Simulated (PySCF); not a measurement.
**Correlation energy of C²⁺ (carbon, charge +2)**

[He] 2p2, high-spin 3P determinant (an excited configuration). Calculation: PySCF 2.14, in aug-cc-pVQZ; no relativity, point nucleus. Frozen: 1s2; 2 electrons correlated.

With two correlated electrons CCSD is exact within the correlated space (frozen core and kept virtual orbitals).

```json
{"level": "CCSD", "correlation energy (mhartree)": "-9.49"}
```

Diagnostics: T1 = 0.00042, D1 = 0.0006, largest double amplitude 0.016.

Cost of the coupled-cluster step: of the order of 4 core-seconds, for 2 correlated electrons.
